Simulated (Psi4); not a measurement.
GeI, charge +1, singlet, at a GFN2-xTB geometry (a state made from the parent by changing its charge) (all electrons, no relativity); B97M-V/STO-3G in Psi4.

Here is a job for Psi4.
```
memory 2 GB

molecule mol {
1 1
Ge   -0.000000   -0.000000   -1.525124
I     0.000000    0.000000    0.920829
}

set {
  basis sto-3g
  reference rks
  scf_type pk
  puream true
  d_convergence 1e-8
  dft_radial_points 99
  dft_spherical_points 590
}

energy('b97m-v')
print_variables()
```

It wrote (shortened):

```
   => Loading Basis Set <=

    Name: STO-3G
    Role: ORBITAL
    Keyword: BASIS

         ---------------------------------------------------------
                                   SCF
               by Justin Turney, Rob Parrish, Andy Simmonett
                          and Daniel G. A. Smith
                              RKS Reference
         ---------------------------------------------------------

  ==> Geometry <==

    Molecular point group: c2v
    Full point group: C_inf_v

    Geometry (in Angstrom), charge = 1, multiplicity = 1:

       Center              X                  Y                   Z               Mass
    ------------   -----------------  -----------------  -----------------  -----------------
         GE           0.000000000000     0.000000000000    -1.545631119736    73.921177761000
         I            0.000000000000     0.000000000000     0.900321880264   126.904471900000

  Running in c2v symmetry.

  Rotational constants: A = ************  B =      0.06032  C =      0.06032 [cm^-1]
  Rotational constants: A = ************  B =   1808.39943  C =   1808.39943 [MHz]
  Nuclear repulsion =  366.926326587763526

  Charge       = 1
  Multiplicity = 1
  Electrons    = 84
  Nalpha       = 42
  Nbeta        = 42

  ==> Algorithm <==

  SCF Algorithm Type is PK.
  DIIS enabled.
  MOM disabled.
  Fractional occupation disabled.
  Guess Type is SAD.
  Energy threshold   = 1.00e-06
  Density threshold  = 1.00e-08
  Integral threshold = 1.00e-12

  ==> Primary Basis <==

  Basis Set: STO-3G
    Blend: STO-3G
    Number of shells: 19
    Number of basis functions: 45
    Number of Cartesian functions: 48
    Spherical Harmonics?: true
    Max angular momentum: 2

  ==> DFT Potential <==

   => LibXC <=

    Version 7.1.2
    S. Lehtola, C. Steigemann, M. J. T. Oliveira, and M. A. L. Marques,  SoftwareX 7, 1–5 (2018) (10.1016/j.softx.2017.11.002)

   => Composite Functional: B97M-V <=

    B97M-V GGA Exchange-Correlation Functional

    N. Mardirossian and M. Head-Gordon,  J. Chem. Phys. 142, 074111 (2015) (10.1063/1.4907719)

    Deriv               =              1
    GGA                 =           TRUE
    Meta                =           TRUE

    Exchange Hybrid     =          FALSE
    MP2 Hybrid          =          FALSE

   => Exchange-Correlation Functionals <=

    1.0000   B97M-V exchange-correlation functional

   => LibXC Density Thresholds  <==

    XC_MGGA_XC_B97M_V:  1.00E-15

   => VV10 Non-Local Parameters <=

[...]
   @RKS iter  12: -8905.09725201447145   -1.05765e-02   6.27808e-04 DIIS/ADIIS
   @RKS iter  13: -8905.09754775878173   -2.95744e-04   2.20437e-06 DIIS
   @RKS iter  14: -8905.09754776050795   -1.72622e-09   1.78344e-06 DIIS
   @RKS iter  15: -8905.09754776328009   -2.77214e-09   3.28029e-07 DIIS
   @RKS iter  16: -8905.09754776336922   -8.91305e-11   8.25961e-09 DIIS
  Energy and wave function converged.

  ==> Post-Iterations <==

   Electrons on quadrature grid:
      Ntotal   =   84.0000008020 ; deviation = 8.020e-07

    Orbital Energies [Eh]
    ---------------------

    Doubly Occupied:

[...]
    Virtual:

[...]
    Final Occupation by Irrep:
             A1    A2    B1    B2
    DOCC [    21,    3,    9,    9 ]
    NA   [    21,    3,    9,    9 ]
    NB   [    21,    3,    9,    9 ]

  @RKS Final Energy: -8905.09754776336922

   => Energetics <=

    Nuclear Repulsion Energy =            366.9263265877635263
    One-Electron Energy =              -13029.7276004087980255
    Two-Electron Energy =                4013.1605977433127919
    DFT Exchange-Correlation Energy =    -255.8120239616563367
    Empirical Dispersion Energy =           0.0000000000000000
    VV10 Nonlocal Energy =                  0.3551522760088974
    Total Energy =                      -8905.0975477633692208

Computation Completed

Properties will be evaluated at   0.000000,   0.000000,   0.000000 [a0]

Properties computed using the SCF density matrix

 Multipole Moments:

 ------------------------------------------------------------------------------------
     Multipole            Electronic (a.u.)      Nuclear  (a.u.)        Total (a.u.)
 ------------------------------------------------------------------------------------

 L = 1.  Multiply by 2.5417464519 to convert [e a0] to [Debye]
 Dipole X            :          0.0000000            0.0000000            0.0000000
 Dipole Y            :          0.0000000            0.0000000            0.0000000
 Dipole Z            :          1.7176363           -3.2940500           -1.5764137
 Magnitude           :                                                    1.5764137

 ------------------------------------------------------------------------------------

  Variable Map:
  ----------------------------------------------------------------------------
[...]
  Array Variable Map:
  ----------------------------------------------------------------------------
[...]
[...]
```
